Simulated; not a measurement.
Results of a calculation; reference values are marked as such.
Species: Cf. Configuration: [Rn] 5f10 7s2.

Code: a radial shooting solver on a logarithmic mesh with Libxc functionals. Model: Dirac Kohn-Sham, exchange-only LDA, spin-unpolarised, spherical densities, finite nucleus; open shells fill j = l - 1/2 first; Fermi nuclear charge, rms radius 5.84 fm (estimated from 0.836 A^(1/3) + 0.57 fm).

Energy parts (eV):
| part | energy |
|---|---|
| total | -899309.21 |
| kinetic | 1141308.82 |
| electron-nucleus | -2359315.12 |
| Hartree | 332640.27 |
| exchange | -13943.18 |

Orbitals (lengths in bohr, moments of r in powers of bohr; r(max) is where P^2 peaks):
orbital  occ.  eigenvalue (eV)   <1/r>    r(max)      <r^2>       <r^4>  small-component weight
1s1/2       2        -135006.6   137.6  0.007220  0.0002184   1.395e-07                1.48e-01
2s1/2       2        -25839.16   35.34   0.04401   0.003181  0.00001828                3.53e-02
2p1/2       2        -25013.78   35.39   0.03076   0.002153  0.00001020                3.55e-02
2p3/2       4        -19753.57   24.52   0.04051   0.003310  0.00002158                2.92e-02
3s1/2       2        -6649.742   12.76    0.1247    0.02063   0.0006489                1.22e-02
3p1/2       2        -6263.512   12.69    0.1148    0.01837   0.0005416                1.22e-02
3p3/2       4        -5031.708   9.804    0.1340    0.02442   0.0009334                1.03e-02
3d3/2       4        -4417.259   9.711    0.1025    0.01816   0.0005805                1.02e-02
3d5/2       6        -4176.729   9.170    0.1075    0.01975   0.0006753                9.79e-03
4s1/2       2        -1751.776   5.479    0.2765    0.09443     0.01277                4.55e-03
4p1/2       2        -1572.604   5.377    0.2716    0.09326     0.01274                4.45e-03
4p3/2       4        -1241.100   4.383    0.3083     0.1194     0.02072                3.73e-03
4d3/2       4        -955.7944   4.212    0.2950     0.1168     0.02092                3.52e-03
4d5/2       6        -896.2791   4.020    0.3052     0.1248     0.02380                3.35e-03
4f5/2       6        -520.0064   3.777    0.2554     0.1143     0.02278                3.01e-03
4f7/2       8        -503.6938   3.706    0.2598     0.1180     0.02423                2.94e-03
5s1/2       2        -397.6917   2.482    0.5646     0.3894      0.2120                1.56e-03
5p1/2       2        -324.3371   2.372    0.5767     0.4162      0.2464                1.46e-03
5p3/2       4        -239.5727   1.992    0.6505     0.5343      0.4072                1.19e-03
5d3/2       4        -131.7820   1.772    0.6915     0.6534      0.6430                9.76e-04
5d5/2       6        -119.2002   1.695    0.7151     0.7030      0.7466                9.16e-04
5f5/2       6          -3.5779   1.145    0.8657      1.807       8.871                4.55e-04
5f7/2       4          -1.9794   1.101    0.8845      2.043       13.07                4.26e-04
6s1/2       2         -54.6391   1.029     1.190      1.913       5.315                3.73e-04
6p1/2       2         -33.0826  0.9090     1.291      2.416       8.864                2.95e-04
6p3/2       4         -20.1901  0.7380     1.511      3.480       18.96                2.04e-04
7s1/2       2          -3.3204  0.3136     3.298      18.36       554.9                3.43e-05

The highest occupied level is 5f7/2 at -1.979 eV. The electron density at the nucleus is 1.023e+07 e/bohr^3. The density falls to 0.001 e/bohr^3 at r = 5.11 bohr.

Timing: the calculation behind this needed 0.19 s of wall time on one thread (processor not recorded).
